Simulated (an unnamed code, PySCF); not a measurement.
C$_{6}$H$_{11}$B, singlet, geometry from GFN2-xTB, with bond 18-1 at 2.4 times its length. Base run: CASSCF(6,5)/STO-3G in PySCF.

Here is a job for PySCF.
```python
from pyscf import gto, scf, mcscf
import numpy

mol = gto.Mole()
mol.atom = '''
    B    -0.38451625    0.76842364    0.84579248
    C     0.19835362   -0.31776117    1.83467357
    C     0.31793565   -1.70622908    1.29671895
    C     1.45787224   -2.31273633    1.02091311
    H    -0.42182598   -0.33897268    2.73736017
    H     1.18321075    0.02758789    2.16600419
    H    -0.62082804   -2.21536379    1.11641276
    H     2.40931030   -1.83314291    1.18744489
    H     1.49439513   -3.31072976    0.61773071
    C    -0.73102111    0.39690000   -0.64677868
    C    -0.88826351    1.55812889   -1.57420328
    C    -0.12181878    1.78496906   -2.62484999
    H    -1.68659358   -0.14217115   -0.60691537
    H    -0.00927559   -0.31204930   -1.06018537
    H    -1.68277742    2.24969633   -1.32370866
    H     0.67870396    1.11546889   -2.89619938
    H    -0.25698035    2.64469389   -3.25905478
    H    -0.81313350    3.37197335    1.82382625
'''
mol.basis = 'sto-3g'
mol.verbose = 3
mol.build()

mf = scf.RHF(mol)
mf.kernel()
mc = mcscf.CASSCF(mf, 5, 6)
mc.fix_spin_(ss=0.0)
mc.kernel()
occ = numpy.linalg.eigvalsh(mc.fcisolver.make_rdm1(mc.ci, mc.ncas, mc.nelecas))[::-1]
ss = mc.fcisolver.spin_square(mc.ci, mc.ncas, mc.nelecas)[0]
print('natural occupations', occ.round(4), ' <S^2>', round(ss, 4))
```

Programs used: unnamed code, PySCF; a row that names a program was run with it.

Each row names what was changed in the base input (with any setting that the change needs).

```
change                                            ΔE vs base (mEh)            natural occupations  <S^2> of the state
------------------------------------------------  ----------------  -----------------------------  ------------------
base                                                         0.000       2.00 1.99 1.33 0.67 0.01                0.00
code = unnamed                                              -36.922                              -                   -
active space = 10 electrons, 9 orbitals                        ___                            ___                0.00
orbitals = fixed (CASCI)                                       ___       2.00 2.00 1.34 0.66 0.00                0.00
active space = 4 electrons, 6 orbitals                     -36.700  1.89 1.33 0.67 0.11 0.00 0.00                0.00
active space = 6 electrons, 7 orbitals                         ___                            ___                0.00
state_average = 2 states                                     0.455                              -                   -
orbitals = fixed (CASCI); correction = SC-NEVPT2            -344.3       2.00 2.00 1.34 0.66 0.00                0.00
conv_tol = 1e-5                                              0.002       2.00 1.99 1.33 0.67 0.01                0.00
correction = SC-NEVPT2                                      -353.6       2.00 1.99 1.33 0.67 0.01                0.00
active space = 8 electrons, 6 orbitals                      -0.121  2.00 2.00 1.99 1.33 0.67 0.01                0.00
```

Task: Fill in the missing entries.

Result: 
- active space = 10 electrons, 9 orbitals, ΔE vs base (mEh): -82.674
- active space = 10 electrons, 9 orbitals, natural occupations: 2.00 1.99 1.89 1.89 1.33 0.67 0.11 0.11 0.01
- orbitals = fixed (CASCI), ΔE vs base (mEh): 15.391
- active space = 6 electrons, 7 orbitals, ΔE vs base (mEh): -77.724
- active space = 6 electrons, 7 orbitals, natural occupations: 1.89 1.89 1.33 0.67 0.11 0.11 0.00

Active orbitals are taken around the Fermi level unless the row says otherwise; CASSCF can end in different local minima, and two programs can end on different orbitals. State-averaged rows give the lowest state.
